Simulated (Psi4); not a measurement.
magnesium atom (Mg), singlet.

The Psi4 input:
```
memory 2 GB

molecule {
0 1
Mg    0.00000000    0.00000000    0.00000000
}

set {
  basis def2-sv(p)
}

energy('scf')
print_variables()
```

### Question
Give the total energy at the level HF/def2-SV(P).

### Answer
-199.5348 Eh
